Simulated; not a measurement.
One change: `[NH2][Ge]1([OH])[CH2][O]1` becomes `[OH][Ge]1([F])[CH2][O]1`.

PBE0-D4/def2-TZVP geometries, multiplicity 1. Each molecule was computed in one conformer, which needn't be the lowest.

Scalar relativity is left out up to krypton.

```tsv
property	`[NH2][Ge]1([OH])[CH2][O]1`
HOMO–LUMO gap (PBE0/def2-TZVPP) / eV	6.39
LUMO energy (B3LYP/def2-TZVPP) / eV	-0.76
ideal-gas entropy at 298 K and 1 bar (rigid rotor, harmonic PBE0-D4/def2-TZVP) / J/(mol·K)	346
size of the dipole moment (ωB97M-V/def2-TZVPP) / D	2.63
LUMO energy (PBE0/def2-TZVPP) / eV	-0.41
HOMO–LUMO gap (B3LYP/def2-TZVPP) / eV	5.83
```

Q: Give the same properties after the change, and the shifts. (An estimate is asked.)

A: Computed: 
```json
{"property": "HOMO–LUMO gap (PBE0/def2-TZVPP) / eV", "`[OH][Ge]1([F])[CH2][O]1`": "6.35", "shift": "-0.04"}
{"property": "LUMO energy (B3LYP/def2-TZVPP) / eV", "`[OH][Ge]1([F])[CH2][O]1`": "-1.70", "shift": "-0.94"}
{"property": "ideal-gas entropy at 298 K and 1 bar (rigid rotor, harmonic PBE0-D4/def2-TZVP) / J/(mol·K)", "`[OH][Ge]1([F])[CH2][O]1`": "334", "shift": "-12"}
{"property": "size of the dipole moment (ωB97M-V/def2-TZVPP) / D", "`[OH][Ge]1([F])[CH2][O]1`": "2.83", "shift": "0.20"}
{"property": "LUMO energy (PBE0/def2-TZVPP) / eV", "`[OH][Ge]1([F])[CH2][O]1`": "-1.34", "shift": "-0.93"}
{"property": "HOMO–LUMO gap (B3LYP/def2-TZVPP) / eV", "`[OH][Ge]1([F])[CH2][O]1`": "5.79", "shift": "-0.04"}
```

The zero-point energy changes by -62.0 kJ/mol with -6 modes. Dipoles are sizes alone; their direction can turn.

B3LYP here is the variant with VWN-RPA as its local correlation; programs differ in this.

Positive LUMOs are unbound, so they and the gaps depend on the basis.

Wall-clock times of runs on species here (8 to 10 atoms): PBE0-D4/def2-TZVPP single point (2 runs), 1.4 to 4.6 s each; B97M-V/def2-TZVPP single point (2 runs), 3.3 to 11 s each; wB97M-V/def2-TZVPP single point (2 runs), 4.5 to 14 s each; PBE0-D4/def2-TZVP relaxation (2 runs), 27 to 75 s each; PBE0-D4/def2-TZVP vibrational analysis (2 runs), 69 s to 3.7 min each. They ran on 4 threads of AMD EPYC 9R45 (where recorded). Some hosts were shared, and the program was a development build.
